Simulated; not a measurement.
## Match the barriers

Saddle point of CH3F4Ge, doublet (CF₄ ([F][C]([F])([F])[F]) + GeH₃ → CF₃ ([F][C]([F])[F]) + GeH₃F ([F][GeH3]); bonds formed: F1–Ge6; bonds broken: F1–C2), PBE0-D4/def2-TZVP structure:

| atom | x (Å) | y (Å) | z (Å) |
| --- | --- | --- | --- |
| F1 | -0.0148 | 0.0405 | -0.1822 |
| C2 | -0.1503 | 0.4108 | -1.8488 |
| F3 | -0.7082 | -0.6155 | -2.4318 |
| F4 | -0.8916 | 1.4804 | -1.9513 |
| F5 | 1.0564 | 0.6200 | -2.3008 |
| Ge6 | 0.1511 | -0.4128 | 1.8581 |
| H7 | 0.3669 | 0.9196 | 2.5881 |
| H8 | 1.3549 | -1.3534 | 2.0027 |
| H9 | -1.1644 | -1.0896 | 2.2660 |

Program: an electronic-structure code. Basis: def2-TZVPP, with def2-QZVPP for the basis limit. Cores are frozen in the correlated methods; orbitals are unrestricted. Filled d shells of the heavier atoms are correlated. The def2 sets are not built for correlating such inner shells, so the correlated values are less sure here. Extrapolation: Hartree–Fock as exp(−7.88 √X), correlation as X^−2.97. Four methods, as single points on the PBE0-D4 structures, gave these electronic barriers from the start structure: 1.001, 1.583, 1.879, 2.716 eV.

(1) The methods were, in alphabetical order, BHLYP-D4, BLYP-D4, HF, PBE0-D4. Which gave which? (Judge from chemistry; the calculation decides.)

The T1 diagnostic stays at or below 0.020. ⟨S²⟩ of the unrestricted Hartree–Fock references: 0.75 to 0.84 (a pure state has 0.75). The unrestricted reference is spin-contaminated, which hurts MP2 most.

Answers

(1) By the calculation: BLYP-D4 1.001; PBE0-D4 1.583; BHLYP-D4 1.879; HF 2.716 eV. For comparison, CCSD(T) at an estimated basis limit (MP2 extrapolated from triple and quadruple zeta, plus CCSD(T) − MP2 in triple zeta) gives 1.840 eV.

Radical steps of this kind take place in plasma deposition and etching.

Labels in which every atom is bracketed show which atoms are joined, not bond orders.

For scale, one of the runs: CCSD(T)/def2-TZVPP, 245 basis functions (an equivalent command: `dft run in.yaml --threads 3 --backend cuda`). Hardware: 3 CPU threads and a share of one NVIDIA H100, shared host. Wall time 36 s; peak host memory 1.6 GiB.
